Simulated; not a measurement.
Values are calculated unless marked as measured or tabulated.
Polarisability of the dubnium ion Db+, [Rn] 5f14 6d2 7s2, at imaginary frequency. Level of theory: scalar-relativistic Kohn-Sham, LDA (Slater exchange, VWN5 correlation), spin-polarised, spherical densities, finite nucleus; open shells are filled with parallel spins first (spin-orbit coupling, left out, can overturn this in heavy ions); Fermi nuclear charge, rms radius 5.96 fm (estimated from 0.836 A^(1/3) + 0.57 fm) (a radial shooting solver on a logarithmic mesh with Libxc functionals). Response by self-consistent Sternheimer equations with the Hartree and adiabatic LDA kernel, the relativistic mass of each level held fixed and spin-orbit coupling left out.

w (hartree),alpha1(iw) (bohr^3)
0.00266,39.36
0.0143,39.27
0.0360,38.76
0.0697,37.26
0.118,34.08
0.186,28.99
0.280,22.68
0.413,16.42
0.605,11.22
0.892,7.360
1.35,4.631
2.12,2.719
3.59,1.402
6.94,0.5567
17.5,0.1265

Static values: alpha1 = 39.36 bohr^3 (5.833 angstrom^3; uncoupled 73.29). C6 = 420.7, triple-dipole C9 = 11310 atomic units. One-pole (London) frequency 4 C6 / (3 alpha1^2) = 0.362 hartree, against 0.418 for minus the highest occupied eigenvalue.

Time and hardware: the run behind this took 2.6 s on one thread (processor not recorded).
